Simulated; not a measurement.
Reactions of C$_{2}$H$_{6}$OSe (`CC(O)[SeH]`).

Calculated with an electronic-structure code (gas phase, PBE0-D4/def2-TZVP geometries, no zero-point term in ΔE). CCSD(T)/CBS adds triple-zeta CCSD(T) − MP2 to the extrapolated MP2 energy (def2 sets, frozen cores). This one scheme is used for every species, atoms too. Open shells (•) are unrestricted, without spin–orbit coupling. Spin–orbit coupling would lower the free atoms: a little for C, O; clearly for Se. For Se outer-core shells are correlated without core-valence functions, so the limit isn't a true one: a few kJ/mol of doubt a bond, and 10 to 20 or more in all where bonds break to atoms. Scalar relativity is left out up to krypton. Each species was taken in one conformer, which may not be the lowest.

Task: Order these by ΔE at CCSD(T)/CBS, lowest first. (An estimate is asked.)
A. `CC(O)[SeH]` + `[OH][AlH][OH]` → `[OH][Al]([OH])[SeH]` + `CCO`
B. `CC(O)[SeH]` + BH₃ → `B[SeH]` + `CCO`
C. `CC(O)[SeH]` → 2 C• + 6 H• + O• + Se•
D. `CC(O)[SeH]` → `[CH2]` (triplet) + `OC[SeH]`
E. `CC(O)[SeH]` + `C[SiH2]N` → `C[SiH](N)[SeH]` + `CCO`
F. `CC(O)[SeH]` + `C=N` → `C=NC(C)O` + H₂Se
G. `CC(O)[SeH]` → `COC[SeH]`
H. `CC(O)[SeH]` + `[OH][AlH2]` → `CC(O)[O][AlH2]` + H₂Se

Result: A (-157.5 kJ/mol), B (-142.4 kJ/mol), E (-117.9 kJ/mol), F (-21.7 kJ/mol), H (-1.5 kJ/mol), G (+44.2 kJ/mol), D (+442.0 kJ/mol), C (+3567.1 kJ/mol).

Largest T1 diagnostic: 0.013, for `B[SeH]`.

Wall times of runs on species here (3 to 12 atoms): PBE0-D4/def2-TZVP relaxation (16 runs), 2 to 56 s each; PBE0-D4/def2-TZVP vibrational analysis (12 runs), 1.9 s to 3.6 min each. They ran on 2 to 4 threads of various AMD EPYC, Arm Neoverse and Intel Xeon processors (where recorded). Some hosts were shared, so the times are rough. The program was a development build.
